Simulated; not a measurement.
Np I, 93 electrons, occupied as [Hg] 5f4 6p5 6d1 7s2 7d1 (not the ground configuration).

All-electron calculation, scalar-relativistic Kohn-Sham, r2SCAN, spin-polarised, spherical densities, finite nucleus; open shells are filled with parallel spins first (spin-orbit coupling, left out, can overturn this in heavy ions); meta-GGA in the generalised Kohn-Sham scheme; Fermi nuclear charge, rms radius 5.7436 fm. Program: a radial shooting solver on a logarithmic mesh with Libxc functionals.

Energy parts (eV):
total: -782350.23
kinetic: 923066.07
electron-nucleus: -1982320.31
Hartree: 289996.75
exchange-correlation: -13092.73

Orbitals (lengths in bohr, moments of r in powers of bohr; r(max) is where P^2 peaks; r(90%) holds 90 % of the orbital's charge):
orbital  occ.  eigenvalue (eV)    r(max)  r(90%)
1s up       1        -119165.9  0.007970  0.0249
1s down     1        -119165.8  0.007970  0.0249
2s up       1        -22418.51   0.04750  0.0882
2s down     1        -22418.48   0.04750  0.0882
2p up       3        -18565.30   0.04070  0.0862
2p down     3        -18565.25   0.04070  0.0862
3s up       1        -5702.499    0.1345   0.214
3s down     1        -5701.912    0.1344   0.214
3p up       3        -4631.815    0.1375   0.224
3p down     3        -4631.197    0.1374   0.224
3d up       5        -3713.387    0.1126   0.211
3d down     5        -3712.900    0.1126   0.211
4s up       1        -1477.807    0.2993   0.449
4s down     1        -1477.459    0.2994   0.450
4p up       3        -1126.884    0.3202   0.489
4p down     3        -1126.633    0.3202   0.489
4d up       5        -776.4337    0.3233   0.520
4d down     5        -776.1311    0.3233   0.520
4f up       7        -407.6513    0.2810   0.538
4f down     7        -407.0926    0.2811   0.537
5s up       1        -338.2949    0.6224   0.925
5s down     1        -336.4182    0.6213   0.922
5p up       3        -229.8654    0.6910    1.05
5p down     3        -227.3470    0.6894    1.04
5d up       5        -115.3828    0.7791    1.26
5d down     5        -112.1675    0.7769    1.25
6s up       1         -59.5900     1.319    2.03
6s down     1         -55.5230     1.320    2.04
6p up       3         -32.6539     1.565    2.50
6p down     2         -28.9590     1.569    2.55
5f up       4         -12.4980     1.015    2.14
5f down     0          -8.6329     1.007    2.21
7s up       1          -8.2966     3.142    5.05
6d up       1          -7.7773     2.163    4.00
7s down     1          -7.4671     3.298    5.33
6d down     0          -5.5081     2.285    4.47
7d up       1          -0.7035     9.683    16.2

The highest occupied level is 7d up at -0.703 eV. The configuration is held as typed, so some empty levels lie below it. Summed over all electrons, <r^2> = 222.4 bohr^2, which gives a Langevin (diamagnetic) susceptibility term of -176 x 10^-6 cm^3/mol. The density falls to 0.001 e/bohr^3 at r = 5.06 bohr.

Cost: the run behind this took 0.41 s (wall time) on one thread (processor not recorded).
